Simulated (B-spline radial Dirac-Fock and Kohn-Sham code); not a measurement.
X-ray scattering factor of No¹⁶⁺

System: nobelium as No¹⁶⁺ in the configuration [Xe] 4f14 5d10 5f6 6s2.

Input file task.json (cfg lists n, l and occupation; rrms is the nuclear radius in fm):

```json
{"items": [{
  "Z": 102,
  "q": 16,
  "cfg": [[1, 0, 2], [2, 0, 2], [2, 1, 6], [3, 0, 2], [3, 1, 6], [3, 2, 10], [4, 0, 2], [4, 1, 6], [4, 2, 10], [4, 3, 14], [5, 0, 2], [5, 1, 6], [5, 2, 10], [5, 3, 6], [6, 0, 2]],
  "A": 259,
  "rrms": 5.8989,
  "do": ["scatter"],
  "s": [0.0, 0.05, 0.1, 0.15, 0.2, 0.25, 0.3, 0.35, 0.4, 0.45, 0.5, 0.6, 0.7, 0.8, 0.9, 1.0, 1.1, 1.2, 1.4, 1.6, 1.8, 2.0, 2.5, 3.0, 3.5, 4.0, 5.0, 6.0],
  "pz": [0, 0.1, 0.2, 0.3, 0.4, 0.5, 0.6, 0.8, 1.0, 1.2, 1.4, 1.6, 1.8, 2.0, 2.5, 3.0, 4.0, 5.0, 7.0, 10.0, 15.0, 20.0, 30.0, 40.0, 60.0, 100.0],
  "hv_scatter": [1000, 2000, 8047.8, 10000, 17479.3, 200000, 500000, 1000000]
}]}
```

Launch: `python xray_run.py task.json out`

Calculated with a radial atomic solver, using Dirac-Fock densities. f₀ is the Fourier transform of the spherical electron density, S the Waller-Hartree incoherent function, and s = sin θ/λ.

```tsv
s (Å⁻¹)	f₀	S
0	86.000	0.000
0.05	85.653	0.327
0.1	84.631	1.265
0.15	82.987	2.696
0.2	80.802	4.464
0.25	78.181	6.406
0.3	75.237	8.393
0.35	72.086	10.344
0.4	68.836	12.224
0.45	65.581	14.034
0.5	62.399	15.790
0.6	56.466	19.203
0.7	51.288	22.508
0.8	46.898	25.660
0.9	43.202	28.631
1	40.063	31.431
1.1	37.344	34.078
1.2	34.931	36.567
1.4	30.715	40.995
1.6	27.051	44.665
1.8	23.846	47.735
2	21.114	50.417
2.5	16.350	56.196
3	13.758	61.104
3.5	12.068	65.114
4	10.577	68.222
5	7.902	72.528
6	6.110	75.457
```

f₀ starts at the number of electrons, 86, and has fallen to half at s ≈ 0.91 Å⁻¹. The sum of ⟨r²⟩ over the electrons is 18.91 bohr².
